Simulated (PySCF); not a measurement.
COS, charge -1, doublet, at a GFN2-xTB geometry (a state made from the parent by changing its charge; the spin is typed, not shown lowest); MP2/def2-SVP (PySCF).

This input is right and runs as meant.

Input for PySCF:
```python
from pyscf import gto, scf, mp

mol = gto.Mole()
mol.atom = '''
    O    -1.64907801   -0.03336150   -0.05941692
    C    -0.52949391    0.41701461    0.12119998
    S     1.02309922   -0.13969972   -0.01574153
'''
mol.basis = 'def2-svp'
mol.charge = -1
mol.spin = 1
mol.verbose = 5
mol.build()

mf = scf.UHF(mol)
mf.kernel()

pt = mp.MP2(mf)
pt.kernel()
print('E(MP2) = %.10f' % pt.e_tot)
```

It converges to -510.46127 Eh.

Edit:
```diff
 mf = scf.UHF(mol)
-mf.kernel()
```

Task: What happens when this is run?

Result: The SCF wasn't run ahead of the correlated step. The program accepts it and gives the same energy as the correct input, -510.46127 Eh, so here the slip does no harm.

Edit:
```diff
 mol.charge = -1
-mol.spin = 1
+mol.spin = 2
 mol.build()
```

Task: Predict the outcome of the edited job.

Result: spin was given the multiplicity 2S+1, but PySCF reads 2S. The program stops before any SCF cycle: `RuntimeError: Electron number 31 and spin 2 are not consistent`.

Edit:
```diff
 '''
-mol.basis = 'def2-svp'
+mol.basis = 'deef2-svp'
 mol.charge = -1
```

Task: What happens when this is run?

Result: The basis name is misspelt as deef2-svp. The program stops before any SCF cycle: `pyscf.lib.exceptions.BasisNotFoundError: deef2-svp`.

Edit:
```diff
 mf = scf.UHF(mol)
+mf.max_cycle = 4
 mf.kernel()
```

Task: Predict the outcome of the edited job.

Result: max_cycle is too small for the SCF. The run doesn't converge: `SCF not converged.`.
